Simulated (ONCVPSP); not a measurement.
Plane-wave convergence, ONCV potential for germanium

- Element: Ge (Z = 32)
- Generator: ONCVPSP 4.0.1
- Type: optimised norm-conserving Vanderbilt (ONCV)
- Functional: PBE
- Relativity: scalar-relativistic
- Frozen core: [Ar]
- Valence charge: 14
- Reference configuration: 3d10 4s2 4p2
- Partial waves: 4s: rc 1.45 bohr, ncon 4, nbas 8, qcut 5.9 1/bohr, 1 projector; 4p: rc 2.15 bohr, ncon 4, nbas 7, qcut 4.5 1/bohr, 2 projectors, debl 3.2 Ha; 3d: rc 0.60 bohr, ncon 4, nbas 7, qcut 13.6 1/bohr, 2 projectors, debl 0.8 Ha
- Local potential: polynomial inside 0.40 bohr (lpopt 3, dvloc0 2 Ha)
- Core correction: Teter function, fcfact 5, rcfact 1.5

In the d channel the program set the typed energies aside and used -1.077, 0.250 Ha.

**Question.** For each optimised wave give the share of its norm inside rc, the residual kinetic energy above qcut (Ha) and the cutoffs (Ha) for errors of 10, 1, 0.1 and 0.01 mHa per electron.

**Answer.**

```csv
wave,norm inside rc,residual KE,10 mHa,1 mHa,0.1 mHa,0.01 mHa
4s,0.199,1.9e-04,5.8,8.7,42.1,83.4
4p,0.306,4.4e-05,1.8,6.1,9.2,24.0
p projector 2,0.172,2.3e-03,8.7,11.3,33.7,41.4
3d,0.438,2.9e-01,425.3,500.3,675.8,not reached
d projector 2,0.012,8.8e-03,89.7,280.9,626.3,716.5
```

The occupied waves need 500 Ha and 676 Ha for 1 and 0.1 mHa. Note: ghosts flagged at negative energy: s at -779.7 eV, p at -150.6 eV; GHOST(+) flagged for s at 36.0 eV, d at 392.9 eV. A true bound ghost makes a file unfit for plane-wave use. 1 of 4 tests not solved or not reliable.

The ONCVPSP run behind this took 2.6 s of wall time on one thread (processor not recorded).
